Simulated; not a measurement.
Cs4+, 51 electrons, occupied as [Kr] 4d10 5s1.5 5p3 4f0.5 (fractional occupations, a model configuration).

Calculated with a radial shooting solver on a logarithmic mesh with Libxc functionals: Dirac Kohn-Sham, PBE, spin-unpolarised, spherical densities, point nucleus; open shells are shared between the two j in proportion to 2j + 1.

Energy parts (eV):
part                      energy
total                 -211859.63
kinetic                225631.05
electron-nucleus      -513050.59
Hartree                 80767.07
exchange-correlation    -5207.16

Orbitals (lengths in bohr, moments of r in powers of bohr; <r^-3> diverges for s and p1/2; r(max) is where P^2 peaks):
orbital,occ.,eigenvalue (eV),<r^4>,<1/r>,r(max),<r^-3>,small-component weight
1s1/2,2,-35815.98,2.245e-06,59.41,0.01678,-,4.12e-02
2s1/2,2,-5652.366,0.0003767,13.92,0.09502,-,8.87e-03
2p1/2,2,-5320.006,0.0002391,13.90,0.07270,-,8.90e-03
2p3/2,4,-4967.687,0.0002912,12.73,0.07767,5925,8.41e-03
3s1/2,2,-1208.673,0.01583,4.990,0.2727,-,2.66e-03
3p1/2,2,-1069.886,0.01494,4.902,0.2592,-,2.61e-03
3p3/2,4,-1002.343,0.01738,4.612,0.2702,1163,2.47e-03
3d3/2,4,-758.6137,0.01378,4.471,0.2186,188.0,2.35e-03
3d5/2,6,-744.2707,0.01445,4.397,0.2217,172.8,2.31e-03
4s1/2,2,-262.1141,0.4340,2.034,0.6429,-,7.88e-04
4p1/2,2,-212.3071,0.5256,1.928,0.6568,-,7.25e-04
4p3/2,4,-198.5344,0.6097,1.834,0.6809,237.7,6.83e-04
4d3/2,4,-117.5114,1.048,1.602,0.7161,30.70,5.43e-04
4d5/2,6,-115.2177,1.100,1.579,0.7243,27.96,5.32e-04
4f5/2,0.214286,-30.2486,14.36,0.9507,0.9000,2.269,2.14e-04
4f7/2,0.285714,-30.0955,14.72,0.9437,0.9069,2.215,2.11e-04
5s1/2,1.5,-65.6152,13.09,0.8033,1.507,-,1.76e-04
5p1/2,1,-52.1316,20.07,0.7187,1.650,-,1.45e-04
5p3/2,2,-49.9903,22.87,0.6909,1.709,37.12,1.37e-04
5d3/2,0,-31.1380,64.39,0.5320,2.148,3.662,8.75e-05
5d5/2,0,-30.8653,66.54,0.5271,2.168,3.365,8.64e-05
6s1/2,0,-26.6929,218.6,0.3882,3.266,-,5.71e-05
6p1/2,0,-22.3224,337.0,0.3501,3.637,-,4.88e-05
6p3/2,0,-21.7164,370.8,0.3410,3.732,10.63,4.71e-05

The highest occupied level is 4f7/2 at -30.095 eV. The configuration is held as typed, so some empty levels lie below it. The density falls to 0.001 e/bohr^3 at r = 3.45 bohr.

The calculation behind this took 0.25 s on one thread of Arm Neoverse N1. The host was shared with other jobs.
